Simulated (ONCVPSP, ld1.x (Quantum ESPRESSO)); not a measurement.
# Hardness and transferability of assorted potentials

Generated with ld1.x 7.5 (TM, RRKJ, ultrasoft, PAW), atompaw 4.2 or ONCVPSP 4.0.1. The cutoff is in Ry: for ld1.x and atompaw files where the sum of valence levels is converged to 10 mRy in a Bessel basis, for ONCV files where the hardest occupied wave has 1 mHa per electron of residual kinetic energy. The error is the largest all-electron minus pseudo excitation energy over each file’s own four to seven test configurations (ionisations up to +4, promotions, holes and added fractions of an electron), all of which were solved. The labels leave out finer settings (local radius, basis sizes, second energies), which also bear on the numbers. Spin-polarised tests are not counted. The rows are a selection from randomly drawn settings: files with unsolved tests, undetermined cutoffs or missed reference levels are left out.

A true bound ghost makes a file unfit for plane-wave use even where its test errors are small: the radial tests pick states by their node count and pass the ghost by.

```csv
element,potential,cutoff (Ry),largest error (meV),bound ghosts
Ga,"ONCV, PBEsol, scalar-relativistic, rc 1.75/1.55/0.65 (spd), local smoothed, core correction no, reference 3d10 4s1, qcut 3/6.3/13, projectors 2/2/1",841,+106,s
Zr,"TM, PBE, fully relativistic, rc 2.90/3.65/1.90 (spd), local smoothed, core correction no, reference 4d2 5s1 5p1",30,+130,none
Sn,"ONCV, PBE, fully relativistic, rc 1.25/1.70/1.50 (spd), local smoothed, core correction yes, reference 4s2 4p6 4d10 5s2 5p1, qcut 7.7/8.1/11, projectors 2/2/1",79,-2.8,none
Ce,"ONCV, PBEsol, scalar-relativistic, rc 2.70/3.00/2.50/1.50 (spdf), local f, core correction no, reference 4f1 5s2 5p6 5d1.5 6s1.5, qcut 5/4.2/3.6/9.1, projectors 2/2/2/0",152,+16,s
No,"ONCV, LDA (Perdew-Wang 92), scalar-relativistic, rc 1.85/2.70/2.85 (spd), local smoothed, core correction yes, reference 6s2 6p6 7s1 7p1, qcut 5/5.4/3.9, projectors 2/2/2",24,+37,none
```

(1) Fill in the row for Dy: ONCV, PBE, scalar-relativistic, rc 2.35/2.50/2.85 (spd), local smoothed, core correction yes, reference 5s2 5p6 5d1 6s1 6p1, qcut 6.2/6.5/7, projectors 2/2/2.

(2) Fill in the row for Ba: ONCV, PBE, scalar-relativistic, rc 3.00/2.70/2.70 (spd), local d, core correction no, reference 5s2 5p6 6s2, qcut 4.7/5.3/3.5, projectors 2/2/0.

## Answers

(1) cutoff 22 Ry, largest error -115 meV, bound ghosts: none.

(2) cutoff 14 Ry, largest error -2.4 meV, bound ghosts: none.

Time and hardware: 7 timed runs behind this took 3.3 to 10 s of wall time each (median 7.5 s), on one thread (processor not recorded).
